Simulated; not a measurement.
**Redistribution: CBrClF2 + CHClF2 → CBrF3 + CHCl2F**

Species: CBrClF2 `FC(F)(Cl)Br`, singlet; CHClF2 `FC(F)Cl`, singlet; CBrF3 (bromofluoroform) `FC(F)(F)Br`, singlet; CHCl2F (dichlorofluoromethane) `FC(Cl)Cl`, singlet. The partners trade Cl for F; both sit on C, so the bond types are kept.

Shapes, held fixed at every level: PBE0-D4/def2-TZVP. Programs: an electronic-structure code. The zero-point and thermal change to 298 K, harmonic and unscaled (PBE0-D4/def2-TZVP), is +0.1 kJ/mol.

(1) Estimate the reaction enthalpy at 298 K.

Results:

(1) From tabulated heats of formation (Active Thermochemical Tables), ΔH(298 K) = -11.7 kJ/mol. Nearest: B3LYP-D4/def2-TZVPP (-1.3); farthest: CCSD/def2-SVP (-4.9). 8 of 8 levels lie within 10 kJ/mol. Relativity is left out for Br unless named. Correlated rows may include outer-core shells of Br, which these sets cover unevenly. Core time is wall time times threads, on shared x86 and Arm servers, and rough.

```csv
level,kind,ΔH (kJ/mol),computed − measured,core time (all species)
r2SCAN-D4/def2-TZVPP,meta-GGA,-14.2,-2.6,36 s
B3LYP-D4/def2-TZVPP,global hybrid,-13.0,-1.3,29 s
r2SCAN0-D4/def2-TZVPP,global hybrid,-16.5,-4.8,38 s
wB97M-V/def2-TZVPP,range-separated hybrid,-14.9,-3.2,78 s
wB97X-V/def2-TZVPP,range-separated hybrid,-14.8,-3.1,53 s
B2PLYP/def2-TZVPP,double hybrid,-14.2,-2.6,42 s
CCSD/def2-SVP,coupled cluster or CI,-16.6,-4.9,–
CCSD(T)/def2-TZVPP,coupled cluster or CI,-15.4,-3.8,2.6 min
```

Run times: 36 timed runs behind this (inputs of 5 atoms) needed 0.95 to 61 s of wall time each (median 4.6 s), on 2 to 4 threads of Arm Neoverse V2 (where recorded). For example: CCSD(T)/def2-SVP single point (4 runs), 0.95 to 3.1 s each; PBE0-D4/def2-TZVP vibrational analysis (4 runs), 26 to 61 s each. This isn't a like-for-like benchmark. Some hosts were shared, and the program was a development build.
